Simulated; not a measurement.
Born–Oppenheimer molecular dynamics of CH₅NO₂Si₂ (11 atoms, charge 0, multiplicity 1). It starts from a relaxed structure.

Theory: RKS PBE-D4/STO-3G.

- ensemble: NVE (velocity Verlet)
- time step: 1 fs
- steps asked: 255
- starting velocities drawn for: 300 K
- seed: 498613

First frame:

```xyz
11
Properties=species:S:1:pos:R:3
N 1.022 -1.986 1.266
C 0.424 -1.028 0.570
O -0.876 -0.484 0.875
Si -1.042 0.719 -0.457
O -1.354 2.286 0.175
Si 0.998 -0.094 -0.995
H 0.321 -2.226 2.064
H -2.235 0.442 -1.254
H -0.534 2.483 0.773
H 2.176 0.749 -0.810
H 1.165 -0.918 -2.188
```

Question: What does the run give?

Answer: All steps were run.

```
steps done                                               : 255
time covered                                             : 255 fs
mean temperature over the second half                    : 156 K
spread of the potential energy over the second half      : 3.4 meV per atom
mean potential energy of the second half above the start : 15.5 meV per atom
```

The conserved energy stayed within 0.62 meV per atom of its start (net change 0.24 meV per atom), so the integration is sound. Over the second half the temperature averaged 0.52 of the 300 K drawn at the start: a run that starts near a minimum puts about half its kinetic energy into the potential. A run of 0.26 ps of so small a system gives no equilibrium averages. Limits of this set-up: minimal basis.

Question: What happens to the structure?

Answer: The same pairs are bonded in the first frame and the last. Pairs count as bonded within 1.25 times the sum of covalent radii (0.12 Å more for H–H). The details hang on the random start.

Question: How do temperature and energy run in time?

Answer: 
```json
{"time (fs)": "0", "T (K)": "300", "potential energy less start (eV)": "0.000", "conserved less start (meV/atom)": "0.00"}
{"time (fs)": "8", "T (K)": "150", "potential energy less start (eV)": "0.177", "conserved less start (meV/atom)": "0.17"}
{"time (fs)": "16", "T (K)": "95", "potential energy less start (eV)": "0.244", "conserved less start (meV/atom)": "0.50"}
{"time (fs)": "24", "T (K)": "145", "potential energy less start (eV)": "0.185", "conserved less start (meV/atom)": "0.43"}
{"time (fs)": "32", "T (K)": "193", "potential energy less start (eV)": "0.126", "conserved less start (meV/atom)": "0.18"}
{"time (fs)": "40", "T (K)": "161", "potential energy less start (eV)": "0.164", "conserved less start (meV/atom)": "0.21"}
{"time (fs)": "48", "T (K)": "147", "potential energy less start (eV)": "0.182", "conserved less start (meV/atom)": "0.46"}
{"time (fs)": "56", "T (K)": "130", "potential energy less start (eV)": "0.203", "conserved less start (meV/atom)": "0.49"}
{"time (fs)": "64", "T (K)": "142", "potential energy less start (eV)": "0.186", "conserved less start (meV/atom)": "0.14"}
{"time (fs)": "72", "T (K)": "172", "potential energy less start (eV)": "0.150", "conserved less start (meV/atom)": "0.08"}
{"time (fs)": "80", "T (K)": "135", "potential energy less start (eV)": "0.196", "conserved less start (meV/atom)": "0.39"}
{"time (fs)": "88", "T (K)": "100", "potential energy less start (eV)": "0.238", "conserved less start (meV/atom)": "0.55"}
{"time (fs)": "96", "T (K)": "127", "potential energy less start (eV)": "0.204", "conserved less start (meV/atom)": "0.34"}
{"time (fs)": "104", "T (K)": "202", "potential energy less start (eV)": "0.116", "conserved less start (meV/atom)": "0.13"}
{"time (fs)": "112", "T (K)": "142", "potential energy less start (eV)": "0.186", "conserved less start (meV/atom)": "0.28"}
{"time (fs)": "120", "T (K)": "65", "potential energy less start (eV)": "0.278", "conserved less start (meV/atom)": "0.49"}
{"time (fs)": "128", "T (K)": "153", "potential energy less start (eV)": "0.174", "conserved less start (meV/atom)": "0.33"}
{"time (fs)": "136", "T (K)": "175", "potential energy less start (eV)": "0.147", "conserved less start (meV/atom)": "0.18"}
{"time (fs)": "144", "T (K)": "159", "potential energy less start (eV)": "0.167", "conserved less start (meV/atom)": "0.25"}
{"time (fs)": "152", "T (K)": "142", "potential energy less start (eV)": "0.189", "conserved less start (meV/atom)": "0.47"}
{"time (fs)": "160", "T (K)": "173", "potential energy less start (eV)": "0.152", "conserved less start (meV/atom)": "0.41"}
{"time (fs)": "168", "T (K)": "116", "potential energy less start (eV)": "0.216", "conserved less start (meV/atom)": "0.21"}
{"time (fs)": "176", "T (K)": "174", "potential energy less start (eV)": "0.148", "conserved less start (meV/atom)": "0.15"}
{"time (fs)": "184", "T (K)": "185", "potential energy less start (eV)": "0.138", "conserved less start (meV/atom)": "0.38"}
{"time (fs)": "192", "T (K)": "134", "potential energy less start (eV)": "0.198", "conserved less start (meV/atom)": "0.49"}
{"time (fs)": "200", "T (K)": "154", "potential energy less start (eV)": "0.173", "conserved less start (meV/atom)": "0.31"}
{"time (fs)": "208", "T (K)": "210", "potential energy less start (eV)": "0.106", "conserved less start (meV/atom)": "0.14"}
{"time (fs)": "216", "T (K)": "172", "potential energy less start (eV)": "0.152", "conserved less start (meV/atom)": "0.27"}
{"time (fs)": "224", "T (K)": "89", "potential energy less start (eV)": "0.251", "conserved less start (meV/atom)": "0.49"}
{"time (fs)": "232", "T (K)": "148", "potential energy less start (eV)": "0.180", "conserved less start (meV/atom)": "0.37"}
{"time (fs)": "240", "T (K)": "190", "potential energy less start (eV)": "0.130", "conserved less start (meV/atom)": "0.17"}
{"time (fs)": "248", "T (K)": "149", "potential energy less start (eV)": "0.178", "conserved less start (meV/atom)": "0.26"}
```

Time of the run: 12 min on 1 thread of Arm Neoverse V1 (shared host), peak memory 0.1 GiB.
